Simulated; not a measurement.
Consider the ligand exchange at the Si–C bond: `FC(F)(F)[SiH2]Cl` + `F[Si](S)(Cl)Cl` → `F[Si](Cl)(Cl)S[SiH2]Cl` + `FC(F)F`.

Gas-phase electronic energies from the program, PBE0-D4/def2-TZVP geometries. CBS: MP2 limit from def2 TZ/QZ plus the TZ coupled-cluster correction, frozen cores. This one scheme is used for every species. DFT in def2-TZVPP. One conformer a species, not always the lowest.

| level | ΔE (kJ/mol) |
| --- | --- |
| PBE-D4 | -99.3 |
| ωB97M-V | -98.1 |
| SCS-MP2/def2-TZVPP | -106.3 |
| CCSD/def2-TZVPP | -100.7 |
| CCSD(T)/def2-TZVPP | -102.3 |
| HF/def2-QZVPP | -100.1 |
| SCS-MP2/def2-QZVPP | -106.8 |
| MP2/CBS(def2) | -113.9 |

Problem. What does CCSD(T)/CBS give? (An estimate is asked.)

Solution. The program gave: -103.4 kJ/mol. The listed levels differ from it by 4.1, 5.3, -2.9, 2.7, 1.1, 3.3, -3.4, -10.5 kJ/mol.

Largest T1 diagnostic among the species: 0.012.

The D4 term adds −11.4 kJ/mol with B3LYP and −6.5 kJ/mol with PBE0; it sums over pairs of atoms, weighted by their polarisabilities, and B3LYP, whose exchange is more repulsive, gets the larger term. From PBE to PBE0 (25 % exact exchange), in def2-TZVPP and without D4, ΔE moves by −7.4 kJ/mol.

B3LYP here is the variant with VWN-RPA as its local correlation; programs differ in this.

CCSD(T)/CBS has its own doubt, a few kJ/mol and more with outer-core shells, so smaller differences from it don't rank the levels.

Wall times of runs on species here (5 to 9 atoms): PBE-D4/def2-TZVPP single point (4 runs), 0.65 to 9 s each on 2 to 4 threads, plus one NVIDIA H100 GPU for one of the runs; PBE0-D4/def2-TZVP vibrational analysis (2 runs), 11 s to 3.5 min each on 4 threads. They ran on various AMD EPYC and Arm Neoverse processors (where recorded). Some hosts and some GPUs were shared, and the program was a development build.
